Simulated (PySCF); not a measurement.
**19F chemical shifts**

Non-relativistic, averaged over atoms made equivalent by symmetry, fast rotation or ring inversion, gas phase, one conformer. Coordinates at the GFN2-xTB level; NMR shieldings at PBE0/pcSseg-1/GIAO; PySCF 2.14.

Shieldings were converted by a linear fit to measured shifts: 19F (scatter 6.0 ppm rms, 7.0 ppm with the 5 outliers that the fit left out vs CFCl3, solution or neat liquid, with a term for F on sp3 carbon). Occasional misses reach two or three times the rms, and more in compound classes unlike the fitted ones.

Q: Give the 19F shifts of `C=C(F)C[Si@](C)([SiH3])OC`.

A: 
```csv
compound,environment,δ (ppm)
C=C(F)C[Si@](C)([SiH3])OC,vinylic fluorine,-84.0
```

Q: Match the shifts -84.0, -183.5, -196.5, -219.4, -228.8, -265.4 ppm to `C[SiH](C)[SiH2][C@@H](C=O)CF`, `CC(=O)[C@@H]([SiH3])C[SiH2]CF`, `CN[C@H]([SiH3])[SiH2]/C=C\CF`, `C[SiH](C)[SiH2][C@@](C)(F)C=O`, `C=C(F)C[Si@](C)([SiH3])OC`, `C[SiH](C)[Si@@H](C)[C@H](F)C=O`.

A: -84.0: C=C(F)C[Si@](C)([SiH3])OC (vinylic fluorine); -183.5: C[SiH](C)[SiH2][C@@](C)(F)C=O (fluorine on an sp3 carbon); -196.5: C[SiH](C)[SiH2][C@@H](C=O)CF (fluorine on an sp3 carbon); -219.4: CN[C@H]([SiH3])[SiH2]/C=C\CF (fluorine on an sp3 carbon); -228.8: C[SiH](C)[Si@@H](C)[C@H](F)C=O (fluorine on an sp3 carbon); -265.4: CC(=O)[C@@H]([SiH3])C[SiH2]CF (fluorine on an sp3 carbon).

Run times: 7 timed runs behind this (PBE0/pcSseg-1 NMR shielding; inputs of 22 to 23 atoms) needed 60 s to 2 min of wall time each (median 1.8 min), on one thread of various AMD EPYC and Arm Neoverse processors. The hosts were shared with other jobs, which can slow a run.
